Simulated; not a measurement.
Reaction (ligand exchange at the Si–C bond): `[SiH3]C[SiH2]C=S` + H₂Te → `[SiH3]C[SiH2][TeH]` + `C=S`

Program: an electronic-structure code. Geometries: PBE0-D4/def2-TZVP. ΔE: electronic, gas phase. CCSD(T)/CBS adds triple-zeta CCSD(T) − MP2 to the extrapolated MP2 energy (def2 sets, frozen cores). This one scheme is used for every species. DFT in def2-TZVPP. B3LYP here is the variant with VWN-RPA as its local correlation; programs differ in this. Elements past krypton have def2 core potentials. For Te outer-core shells are correlated without core-valence functions, which leaves a few kJ/mol of doubt a bond. Each species was taken in one conformer, which may not be the lowest.

`[SiH3]C[SiH2]C=S`:

Z-matrix (Å, degrees):
```
Si
C 1 1.874
H 1 1.488 2 109.3
H 1 1.487 2 111.0 3 119.8
H 1 1.486 2 111.0 3 -119.2
Si 2 1.859 1 113.8 3 73.3
H 2 1.095 1 109.1 3 -166.5
H 2 1.094 1 108.8 3 -49.0
C 6 1.885 2 110.5 1 79.4
H 6 1.491 2 112.8 1 -161.5
H 6 1.491 2 112.1 1 -40.2
S 9 1.612 6 124.2 2 7.4
H 9 1.095 6 117.6 2 -173.3
```

H₂Te:

```xyz
3

Te    0.377    0.236   -0.638
H     0.042   -1.237    0.042
H    -0.419    1.001    0.596
```

`[SiH3]C[SiH2][TeH]`:

Cartesian coordinates in Å:
```
Si 1.257 1.011 -0.621
C -0.537 0.800 -0.108
Si -0.854 -0.652 1.021
Te 0.175 -2.772 0.186
H 1.595 0.097 -1.740
H 1.494 2.412 -1.065
H 2.159 0.726 0.527
H -0.871 1.703 0.416
H -1.155 0.704 -1.006
H -0.191 -0.441 2.334
H -2.311 -0.848 1.238
H -0.761 -2.741 -1.183
```

`C=S`:

```xyz
4

C     0.004   -0.088   -0.065
S    -0.059    1.199    0.882
H     0.805   -0.825    0.010
H    -0.750   -0.286   -0.827
```

| level | ΔE (kcal/mol) | difference from CCSD(T)/CBS |
| --- | --- | --- |
| PBE-D4 | -13.8 | 1.0 |
| r2SCAN-D4 | -13.5 | 1.3 |
| PBE0-D4 | -14.6 | 0.2 |
| B3LYP-D4 | -13.2 | 1.6 |
| ωB97M-V | -13.3 | 1.5 |
| r2SCAN | -13.6 | 1.2 |
| HF/def2-TZVPP | -14.3 | 0.5 |
| MP2/def2-TZVPP | -14.8 | 0.0 |
| SCS-MP2/def2-TZVPP | -14.1 | 0.7 |
| CCSD/def2-TZVPP | -13.4 | 1.4 |
| CCSD(T)/def2-TZVPP | -13.3 | 1.5 |
| MP2/def2-QZVPP | -15.7 | -0.9 |
| SCS-MP2/def2-QZVPP | -14.9 | -0.1 |
| HF/CBS(def2) | -14.3 | 0.5 |
| MP2/CBS(def2) | -16.3 | -1.5 |
| CCSD/CBS(def2) | -14.9 | -0.1 |
| CCSD(T)/CBS | -14.8 | 0 |

Largest T1 diagnostic among the species: 0.016.

CCSD(T)/CBS has its own doubt, a few kJ/mol and more with outer-core shells, so smaller differences from it don't rank the levels.

Wall times of runs on species here (3 to 13 atoms): B97M-V/def2-TZVPP single point (3 runs), 0.9 to 14 s each on 2 to 4 threads; PBE0-D4/def2-TZVPP single point (4 runs), 0.25 to 8.5 s each on 2 to 4 threads; B3LYP-D4/def2-TZVPP single point (4 runs), 0.35 to 13 s each on 2 to 4 threads; CCSD(T)/def2-QZVPP single point (2 runs), 3 to 19 s each on 2 threads; PBE0-D4/def2-TZVP relaxation (4 runs), 1.4 s to 2.2 min each on 2 to 4 threads; CCSD(T)/def2-TZVPP single point (4 runs), 0.75 s to 7.2 min each on 2 to 4 threads. They ran on AMD EPYC 7R13 or Arm Neoverse V1 (where recorded). Some hosts were shared, so the times are rough. The program was a development build.
